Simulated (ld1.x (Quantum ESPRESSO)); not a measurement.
## Building the TM potential for francium (PBEsol, scalar-relativistic).

The input file (ld1.x (Quantum ESPRESSO) 7.5):

```
&input
   title='Fr', zed=87., rel=1, dft='PBESOL', iswitch=3,
   config='[Rn] 6d0 7s0 7p1',
   nld=3, rlderiv=3.95, eminld=-4.0, emaxld=5.0, deld=0.02
 /
 &inputp
   pseudotype=2, tm=.true., lloc=2,
   nlcc=.true., new_core_ps=.true., rcore=1.05,
   file_pseudopw='Fr.UPF', file_wfcaegen='ae.wfc', file_wfcncgen='nc.wfc', file_beta='beta', file_chi='chi'
 /
3
6S  1  0   2.00   0.00  1.65  1.65  0.0
6P  2  1   6.00   0.00  2.05  2.05  0.0
6D  3  2   0.00   0.00  3.65  3.65  0.0
 &test
   configts(1)='6s2 6p6 6d0 7s0 7p1'
 /
```

Command:

```bash
ld1.x < Fr.in > Fr.out
```

The program printed (shortened: banner, matrices, multipoles, cross overlaps and the repeated all-electron block are left out):

```
Program LD1 v.7.5
     --------------------------- All-electron run ----------------------------

     Fr
     scalar relativistic calculation

     atomic number is 87.00
     dft =PBESOL   lsd =0 sic =0 latt =0  beta=0.20 tr2=1.0E-14
     Exchange-correlation= PBESOL
                           (   1   4  10   8   0   0   0)
     mesh =1287 r(mesh) = 100.39294 a.u. xmin = -7.00 dx = 0.01250
     1 Ry =  13.60569312 eV, c = 137.03599908

     n l     nl                  e(Ry)          e(Ha)          e(eV)
     1 0     1S 1( 2.00)     -7451.8956     -3725.9478   -101388.2043
     2 0     2S 1( 2.00)     -1363.3377      -681.6688    -18549.1542
     2 1     2P 1( 6.00)     -1152.0543      -576.0272    -15674.4975
     3 0     3S 1( 2.00)      -336.3659      -168.1829     -4576.4910
     3 1     3P 1( 6.00)      -276.8520      -138.4260     -3766.7639
     4 0     4S 1( 2.00)       -81.4368       -40.7184     -1108.0037
     4 1     4P 1( 6.00)       -61.9658       -30.9829      -843.0880
     3 2     3D 1(10.00)      -220.8703      -110.4352     -3005.0938
     5 0     5S 1( 2.00)       -16.4128        -8.2064      -223.3082
     5 1     5P 1( 6.00)       -10.6588        -5.3294      -145.0206
     4 2     4D 1(10.00)       -40.9168       -20.4584      -556.7012
     6 0     6S 1( 2.00)        -2.2086        -1.1043       -30.0491
     5 2     5D 1(10.00)        -4.3459        -2.1730       -59.1292
     4 3     4F 1(14.00)       -18.0619        -9.0309      -245.7444
     6 1     6P 1( 6.00)        -1.0075        -0.5037       -13.7074
     6 2     6D 1( 0.00)        -0.0725        -0.0363        -0.9871
     7 0     7S 1( 0.00)        -0.2119        -0.1059        -2.8829
     7 1     7P 1( 1.00)        -0.0924        -0.0462        -1.2571

     final scf error:  7.5E-15 reached in  26 iterations

     Etot =  -48504.725356 Ry,  -24252.362678 Ha, -659940.408211 eV

     Ekin =   55887.663196 Ry,   27943.831598 Ha,  760390.394809 eV
     Encl = -121888.740118 Ry,  -60944.370059 Ha,-1658380.793190 eV
     Eh   =   18339.723191 Ry,    9169.861596 Ha,  249524.645700 eV
     Exc  =    -843.371626 Ry,    -421.685813 Ha,  -11474.655529 eV

     normalization and overlap integrals

     s(1S/1S) =  1.000000  <r> =   0.0148  <r2> =    0.0003  r(max) =   0.0090
     s(2S/2S) =  1.000000  <r> =   0.0622  <r2> =    0.0046  r(max) =   0.0528
     s(2P/2P) =  1.000000  <r> =   0.0572  <r2> =    0.0040  r(max) =   0.0443
     s(3S/3S) =  1.000000  <r> =   0.1605  <r2> =    0.0295  r(max) =   0.1491
     s(3P/3P) =  1.000000  <r> =   0.1635  <r2> =    0.0310  r(max) =   0.1491
     s(4S/4S) =  1.000000  <r> =   0.3502  <r2> =    0.1383  r(max) =   0.3317
     s(4P/4P) =  1.000000  <r> =   0.3752  <r2> =    0.1598  r(max) =   0.3531
     s(3D/3D) =  1.000000  <r> =   0.1484  <r2> =    0.0258  r(max) =   0.1220
     s(5S/5S) =  1.000000  <r> =   0.7495  <r2> =    0.6281  r(max) =   0.7023
     s(5P/5P) =  1.000000  <r> =   0.8475  <r2> =    0.8071  r(max) =   0.7859
     s(4D/4D) =  1.000000  <r> =   0.3915  <r2> =    0.1765  r(max) =   0.3576
     s(6S/6S) =  1.000000  <r> =   1.7594  <r2> =    3.4705  r(max) =   1.5826
     s(5D/5D) =  1.000000  <r> =   1.0345  <r2> =    1.2223  r(max) =   0.9018
     s(4F/4F) =  1.000000  <r> =   0.3972  <r2> =    0.1864  r(max) =   0.3156
     s(6P/6P) =  1.000000  <r> =   2.2397  <r2> =    5.6812  r(max) =   1.9330
     s(6D/6D) =  1.000000  <r> =   6.0267  <r2> =   45.2513  r(max) =   3.5665
     s(7S/7S) =  1.000000  <r> =   5.4255  <r2> =   33.6959  r(max) =   4.4110
     s(7P/7P) =  1.000000  <r> =   8.0874  <r2> =   73.3778  r(max) =   7.1821

     ------------------------ End of All-electron run ------------------------

     --------------------- Generating NC pseudopotential ---------------------

      Generating local pot.: lloc=2, matching radius rcloc =   3.6500

      Computing core charge for nlcc:

       r > 1.06 : true rho core
      Core charge pseudized with two Bessel functions
      Integrated core pseudo-charge :  30.12

      Wfc   6S  rcut= 1.664  Using Troullier-Martins method

      Wfc   6P  rcut= 2.032  Using Troullier-Martins method

     ------------------- End of pseudopotential generation -------------------

     Computing logarithmic derivative in   3.96641
     Computing logarithmic derivative in   3.96641
     Computing the partial wave expansion
     R is outside the sphere for l=    0 j= 0.00
     R is outside the sphere for l=    1 j= 0.00
       no projector for channel:   2

     ---------------------- Testing the pseudopotential ----------------------

     Fr
     scalar relativistic calculation

     atomic number is 87.00   valence charge is  9.00
     dft =PBESOL   lsd =0 sic =0 latt =0  beta=0.20 tr2=1.0E-14
     mesh =1287 r(mesh) = 100.39294 xmin = -7.00 dx = 0.01250

     n l     nl             e AE (Ry)        e PS (Ry)    De AE-PS (Ry)
     1 0     6S   1( 2.00)       -2.20857       -2.20858        0.00002
     2 1     6P   1( 6.00)       -1.00748       -1.00748        0.00000
     3 2     6D   1( 0.00)       -0.07255       -0.07258        0.00004
     2 0     7S   1( 0.00)       -0.21189       -0.22470        0.01282  !
     3 1     7P   1( 1.00)       -0.09239       -0.09263        0.00024

     eps = 8.6E-15  iter = 12

     Etot =  -48504.725356 Ry,  -24252.362678 Ha, -659940.408211 eV
     Etotps =  -114.760582 Ry,     -57.380291 Ha,   -1561.397263 eV

     Ekin =       9.210695 Ry,       4.605348 Ha,     125.317895 eV
     Encl =     -64.763702 Ry,     -32.381851 Ha,    -881.155061 eV
     Ehrt =      29.457366 Ry,      14.728683 Ha,     400.787880 eV
     Ecxc =     -83.809994 Ry,     -41.904997 Ha,   -1140.293065 eV
     (Ecc =     -76.012458 Ry,     -38.006229 Ha,   -1034.202174 eV)
     Epseu=      -4.854946 Ry,      -2.427473 Ha,     -66.054911 eV

     ---------------------- End of pseudopotential test ----------------------
```

ld1.x takes every shell without a wave as core, so the model core holds the 7p electrons as well and exchange and correlation see them twice. This cancels in the reference configuration, but the file is broken for other ones, and its errors say nothing about a proper core correction.

Generation and configuration tests took about 2.5 s on one core of a shared server CPU.
